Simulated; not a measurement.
One change: `OC(F)[SiH2]S` becomes `BNC(O)F`.

PBE0-D4/def2-TZVP geometries, multiplicity 1. Each molecule was computed in one conformer, which needn't be the lowest.

| property | `OC(F)[SiH2]S` |
| --- | --- |
| HOMO–LUMO gap (B3LYP/def2-TZVPP) / eV | 7.30 |
| LUMO energy (PBE/def2-TZVPP) / eV | -0.98 |
| LUMO energy (B3LYP/def2-TZVPP) / eV | -0.38 |
| HOMO–LUMO gap (ωB97M-V/def2-TZVPP) / eV | 11.65 |
| size of the dipole moment (B3LYP/def2-TZVPP) / D | 1.45 |
| LUMO energy (PBE0/def2-TZVPP) / eV | -0.13 |

Give the same properties after the change, and the shifts. (Best estimate.)

The calculation gave: 
```tsv
property	`BNC(O)F`	shift
HOMO–LUMO gap (B3LYP/def2-TZVPP) / eV	7.94	0.64
LUMO energy (PBE/def2-TZVPP) / eV	-1.28	-0.30
LUMO energy (B3LYP/def2-TZVPP) / eV	-0.57	-0.19
HOMO–LUMO gap (ωB97M-V/def2-TZVPP) / eV	12.70	1.05
size of the dipole moment (B3LYP/def2-TZVPP) / D	1.71	0.26
LUMO energy (PBE0/def2-TZVPP) / eV	-0.32	-0.19
```

With PBE0 the HOMO falls by 0.85 eV and the LUMO falls by 0.19 eV, so the gap widens by about 0.66 eV. PBE moves the HOMO by -0.63 eV and ωB97M-V by -1.06 eV. Dipoles are sizes alone; their direction can turn.

B3LYP here is the variant with VWN-RPA as its local correlation; programs differ in this.

Positive LUMOs are unbound, so they and the gaps depend on the basis.

Wall-clock times of runs on species here (10 atoms): PBE0-D4/def2-TZVPP single point (2 runs), 1.5 to 2.5 s each; wB97M-V/def2-TZVPP single point (2 runs), 6 to 9.5 s each; PBE0-D4/def2-TZVP relaxation (2 runs), 26 to 30 s each. They ran on 4 threads of Arm Neoverse V2. The hosts were shared, and the program was a development build.
